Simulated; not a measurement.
The actinium ion Ac+, 88 electrons, occupied as [Rn] 7s2.

Method: scalar-relativistic Kohn-Sham, PBE, spin-polarised, spherical densities, finite nucleus; Fermi nuclear charge, rms radius 5.6697 fm; computed with a radial shooting solver on a logarithmic mesh with Libxc functionals.

Energy parts (eV):
| part | energy |
|---|---|
| total | -699095.49 |
| kinetic | 810638.63 |
| electron-nucleus | -1759186.19 |
| Hartree | 261545.30 |
| exchange-correlation | -12093.23 |

Orbitals (lengths in bohr, moments of r in powers of bohr; <r^-3> diverges for s and p1/2; r(90%) holds 90 % of the orbital's charge):
1s: occ. 2; eigenvalue (eV) -106996.7; r(90%) 0.0264
2s: occ. 2; eigenvalue (eV) -19760.83; r(90%) 0.0939
2p: occ. 6; eigenvalue (eV) -16605.89; <r^-3> 41300; r(90%) 0.0909
3s: occ. 2; eigenvalue (eV) -4933.453; r(90%) 0.228
3p: occ. 6; eigenvalue (eV) -4049.356; <r^-3> 9889; r(90%) 0.238
3d: occ. 10; eigenvalue (eV) -3240.404; <r^-3> 1131; r(90%) 0.223
4s: occ. 2; eigenvalue (eV) -1231.175; r(90%) 0.483
4p: occ. 6; eigenvalue (eV) -941.8382; <r^-3> 2550; r(90%) 0.524
4d: occ. 10; eigenvalue (eV) -636.4902; <r^-3> 263.8; r(90%) 0.559
4f: occ. 14; eigenvalue (eV) -307.9905; <r^-3> 57.68; r(90%) 0.590
5s: occ. 2; eigenvalue (eV) -269.6227; r(90%) 1.01
5p: occ. 6; eigenvalue (eV) -182.3172; <r^-3> 570.8; r(90%) 1.15
5d: occ. 10; eigenvalue (eV) -87.3035; <r^-3> 46.53; r(90%) 1.40
6s: occ. 2; eigenvalue (eV) -47.6122; r(90%) 2.27
6p: occ. 6; eigenvalue (eV) -27.0345; <r^-3> 90.28; r(90%) 2.82
7s: occ. 2; eigenvalue (eV) -9.2645; r(90%) 5.62

The highest occupied level is 7s at -9.265 eV. The electron density at the nucleus is 5.31e+06 e/bohr^3 (large components only). Summed over all electrons, <r^2> = 87.68 bohr^2, which gives a Langevin (diamagnetic) susceptibility term of -69.4 x 10^-6 cm^3/mol. For comparison, the ionisation energy in NIST's Atomic Spectra Database is 11.75 eV (semi-empirical). In exact Kohn-Sham theory the highest level is minus the ionisation energy, but local and semilocal functionals leave it too shallow, through self-interaction and a potential that decays too fast; potentials with the right tail come closer.

Beside tabulated values, note that scalar-relativistic runs lack spin-orbit coupling.

Run time: the run behind this took 0.43 s of wall time on one thread (processor not recorded).
